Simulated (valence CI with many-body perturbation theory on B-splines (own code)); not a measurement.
## Questions on Rn XVI

Calculated by relativistic CI+MBPT: three valence electrons over a frozen Dirac-Fock core [Xe] 4f14, radial functions for each j: 7 s, 7 p, 8 d, 6 f, 4 g, 1 h, with the one-electron correlation potential Σ1, the two-electron term Σ2, the three-electron term Σ3, Breit, model QED; selected CI, second order for the rest, scaled by the run's own slope (own B-spline code, finite nucleus).

No measured spectrum was set against this ion. As an estimate, terms of the open shell hold to 2 to 4 % of their energy, and close levels can change places. The list stops below the first excitations out of the core. Only levels of the ground parity were solved; by the run's estimate the other parity begins above the list, which can be wrong where configurations are misplaced.

Levels are named by their leading jj configuration (3d3/2^4 stands for four electrons in 3d with j = 3/2), which in mixed levels can hold well under half, so a name can repeat and another be missing.

Rates and lifetimes use the calculated energies. Strong lines usually hold to 10 to 20 %, long lifetimes can be off by a factor of two.

Question: What is the ground level?

Answer: (5d3/2^3) J=3/2, composition 58 % 5d3 4F + 31 % 5d3 2D + 8 % 5d3 2P, g = 0.639.

Question: How well does LS coupling describe the low levels?

Answer: Among the lowest 19 levels the leading LS term, summed over configurations, holds 60 % on average. For single configurations the figures are 60 % in LS and 90 % in jj coupling. Terms mix most in the J = 3/2 level at 12.263 eV, where the leading one holds 41 %.

Question: Name the longest-lived excited levels whose lifetime is computed, and their main decay.

Answer: (5d3/2^2 5d5/2) J=9/2 at 6.460 eV lives 6.22 s, mostly by M1 to (5d3/2^2 5d5/2) J=7/2.

Question: What is the ionisation energy?

Answer: 318.31 eV; NIST lists 317 ± 3 eV (theoretical).

Cost: the run behind this needed 96 s on one thread of Arm Neoverse N1. The host was shared with other jobs, which can slow a run.
